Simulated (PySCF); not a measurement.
From one molecule to another.

First species: C2H7FSi2.
SMILES: `F[SiH2]/C=C/[SiH3]`

Second species: Au(CO)(SeMe), C2H3AuOSe (singlet state).
Structure used (PBE0-D3(BJ)/def2-SVP), in Å, numbered top down from 1:
```xyz
8
C2H3AuOSe angstrom
Au     0.4913   -1.0200    1.0376
C      0.4361   -1.1695    2.9730
O      0.3928   -1.2389    4.1027
Se     0.5728   -0.8727   -1.3494
C     -0.3464    0.8378   -1.6318
H     -1.3584    0.8208   -1.2093
H     -0.4164    0.9744   -2.7194
H      0.2282    1.6682   -1.2035
```

Levels: CAM-B3LYP/def2-SVPD for dipole moment, HOMO energy, LUMO energy, HOMO–LUMO gap and static isotropic polarisability; TDDFT CAM-B3LYP/def2-SVPD for lowest singlet excitation; TDA CAM-B3LYP/def2-SVPD for lowest triplet excitation (Tamm–Dancoff); ΔSCF CAM-B3LYP/def2-SVPD for vertical ionisation energy; PBE0-D3(BJ)/def2-SVP for rotational constant A and rotational constant C. Geometries: PBE0-D3(BJ)/def2-SVP. Each structure is a single optimised conformer of the isolated species (atoms past krypton carry core potentials, spin–orbit coupling is left out). Electronic properties by PySCF.

Dipoles, sizes and rotational constants follow the conformer. The torsions of the flexible species, by atom-mapped SMILES:
- `[F:1][SiH2:2]/[CH:3]=[CH:4]/[SiH3:5]`: F1–Si2–C3–C4 0°

Values for the first species:

```
Dipole moment                            : 1.44 D
HOMO energy                              : -9.49 eV
LUMO energy                              : -0.01 eV
HOMO–LUMO gap                            : 9.48 eV
Lowest singlet excitation                : 5.93 eV
Lowest triplet excitation (Tamm–Dancoff) : 4.03 eV
Static isotropic polarisability          : 80.5 au
Vertical ionisation energy               : 10.24 eV
Rotational constant A                    : 9.240 GHz
Rotational constant C                    : 1.037 GHz
```

Task: Estimate the same properties for the second species, and the change in each.

Result: 
```
                                property      first     second  second less first
                           dipole moment     1.44 D     3.12 D            +1.68 D
                             HOMO energy   -9.49 eV   -7.17 eV           +2.32 eV
                             LUMO energy   -0.01 eV   -1.32 eV           -1.31 eV
                           HOMO–LUMO gap    9.48 eV    5.85 eV           -3.63 eV
               lowest singlet excitation    5.93 eV    3.13 eV           -2.80 eV
lowest triplet excitation (Tamm–Dancoff)    4.03 eV    3.05 eV           -0.98 eV
         static isotropic polarisability    80.5 au    93.7 au           +13.2 au
              vertical ionisation energy   10.24 eV    7.91 eV           -2.33 eV
                   rotational constant A  9.240 GHz  9.755 GHz         +0.515 GHz
                   rotational constant C  1.037 GHz  0.675 GHz         -0.362 GHz
```

On the first: No computed singlet falls in the visible range (750 to 380 nm, 1.65 to 3.26 eV); S1 lies 2.67 eV above its blue end. The dipole equals about 4.8 × 10⁻³⁰ C·m (1 D = 3.33564 × 10⁻³⁰ C·m).

On the second: The vertical singlet–triplet gap S1 − T1 is 0.08 eV (TDDFT singlet less Tamm–Dancoff triplet; S1: HOMO→LUMO, weight 0.96; T1: HOMO→LUMO, weight 0.94). The principal polarisabilities are 65.2, 74.2 and 141.8 au; their mean is the isotropic value. Atoms past krypton carry effective core potentials; spin–orbit coupling is left out.

Wall time of the runs with 8 to 12 atoms in the input: PBE0-D3(BJ)/def2-SVP geometry optimisation (2 runs), 38 to 46 s each; TDDFT CAM-B3LYP/def2-SVPD (2 runs), 44 to 81 s each. They ran on one thread of Arm Neoverse V1 (where recorded). The times give a sense of scale, and aren't a controlled comparison. Some hosts were shared with other jobs.
